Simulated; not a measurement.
Ionisation ladder of lanthanum, from La XLV to La LVII. Each ion is in the ground configuration listed by NIST, and IE = E(next ion) - E(this ion), with E = 0 for the bare nucleus. All-electron calculation, non-relativistic Kohn-Sham, PBE, spin-polarised, spherical densities, point nucleus; open shells are filled with parallel spins first (spin-orbit coupling, left out, can overturn this in heavy ions); relativity is left out, which matters for an element this heavy. Program: a radial shooting solver on a logarithmic mesh with Libxc functionals.

[
 {"species": "La XLV", "configuration": "[Ne] 3s2 3p1", "E (hartree)": "-6402.2736", "IE, Delta-SCF (eV)": "3381.7", "-e(HOMO) (eV)": "3339.2", "HOMO": "3p up", "<r> HOMO (bohr)": "0.253", "IE, NIST (eV)": "3515", "kind": "theory", "error (eV)": "-133.3"},
 {"species": "La XLVI", "configuration": "[Ne] 3s2", "E (hartree)": "-6277.9985", "IE, Delta-SCF (eV)": "3558.6", "-e(HOMO) (eV)": "3520.4", "HOMO": "3s", "<r> HOMO (bohr)": "0.265", "IE, NIST (eV)": "3704", "kind": "theory", "error (eV)": "-145.4"},
 {"species": "La XLVII", "configuration": "[Ne] 3s1", "E (hartree)": "-6147.2238", "IE, Delta-SCF (eV)": "3649.8", "-e(HOMO) (eV)": "3611.4", "HOMO": "3s up", "<r> HOMO (bohr)": "0.264", "IE, NIST (eV)": "3800", "kind": "theory", "error (eV)": "-150.2"},
 {"species": "La XLVIII", "configuration": "[Ne]", "E (hartree)": "-6013.0962", "IE, Delta-SCF (eV)": "8630.6", "-e(HOMO) (eV)": "8513.2", "HOMO": "2p", "<r> HOMO (bohr)": "0.0950", "IE, NIST (eV)": "8669", "kind": "theory", "error (eV)": "-38.4"},
 {"species": "La XLIX", "configuration": "[He] 2s2 2p5", "E (hartree)": "-5695.9286", "IE, Delta-SCF (eV)": "8864.3", "-e(HOMO) (eV)": "8747.8", "HOMO": "2p down", "<r> HOMO (bohr)": "0.0943", "IE, NIST (eV)": "8914", "kind": "theory", "error (eV)": "-49.7"},
 {"species": "La L", "configuration": "[He] 2s2 2p4", "E (hartree)": "-5370.1721", "IE, Delta-SCF (eV)": "9094.2", "-e(HOMO) (eV)": "8980.2", "HOMO": "2p down", "<r> HOMO (bohr)": "0.0937", "IE, NIST (eV)": "9184", "kind": "theory", "error (eV)": "-89.8"},
 {"species": "La LI", "configuration": "[He] 2s2 2p3", "E (hartree)": "-5035.9648", "IE, Delta-SCF (eV)": "9407.9", "-e(HOMO) (eV)": "9286.2", "HOMO": "2p up", "<r> HOMO (bohr)": "0.0927", "IE, NIST (eV)": "9437", "kind": "theory", "error (eV)": "-29.1"},
 {"species": "La LII", "configuration": "[He] 2s2 2p2", "E (hartree)": "-4690.2320", "IE, Delta-SCF (eV)": "9650.1", "-e(HOMO) (eV)": "9529.4", "HOMO": "2p up", "<r> HOMO (bohr)": "0.0921", "IE, NIST (eV)": "10136", "kind": "theory", "error (eV)": "-485.9"},
 {"species": "La LIII", "configuration": "[He] 2s2 2p1", "E (hartree)": "-4335.5979", "IE, Delta-SCF (eV)": "9888.2", "-e(HOMO) (eV)": "9770.2", "HOMO": "2p up", "<r> HOMO (bohr)": "0.0915", "IE, NIST (eV)": "10426", "kind": "theory", "error (eV)": "-537.8"},
 {"species": "La LIV", "configuration": "[He] 2s2", "E (hartree)": "-3972.2129", "IE, Delta-SCF (eV)": "10219.1", "-e(HOMO) (eV)": "10131.4", "HOMO": "2s", "<r> HOMO (bohr)": "0.108", "IE, NIST (eV)": "10789", "kind": "theory", "error (eV)": "-569.9"},
 {"species": "La LV", "configuration": "[He] 2s1", "E (hartree)": "-3596.6685", "IE, Delta-SCF (eV)": "10445.6", "-e(HOMO) (eV)": "10357.4", "HOMO": "2s up", "<r> HOMO (bohr)": "0.108", "IE, NIST (eV)": "11033.4", "kind": "theory", "error (eV)": "-587.8"},
 {"species": "La LVI", "configuration": "[He]", "E (hartree)": "-3212.8008", "IE, Delta-SCF (eV)": "43230", "-e(HOMO) (eV)": "42879", "HOMO": "1s", "<r> HOMO (bohr)": "0.0265", "IE, NIST (eV)": "45145.0", "kind": "theory", "error (eV)": "-1915.1"},
 {"species": "La LVII", "configuration": "1s1", "E (hartree)": "-1624.1329", "IE, Delta-SCF (eV)": "44195", "-e(HOMO) (eV)": "43841", "HOMO": "1s up", "<r> HOMO (bohr)": "0.0263", "IE, NIST (eV)": "46245.8", "kind": "theory", "error (eV)": "-2050.9"}
]

Reference values: NIST Atomic Spectra Database (exp. = measured, semi-emp. = semi-empirical, theory = theoretical value adopted there). The ionisation energy per charge of the ion left behind rises most, in proportion, at La LVI ([He]), from 189.92 to 771.96 eV. Relativity is left out here, which matters for elements this heavy. Open shells are spherical and high-spin; term and fine-structure splittings are not resolved.

Cost: 13 timed runs behind this took 0.03 to 0.11 s of wall time each (median 0.06 s), on one thread (processor not recorded).
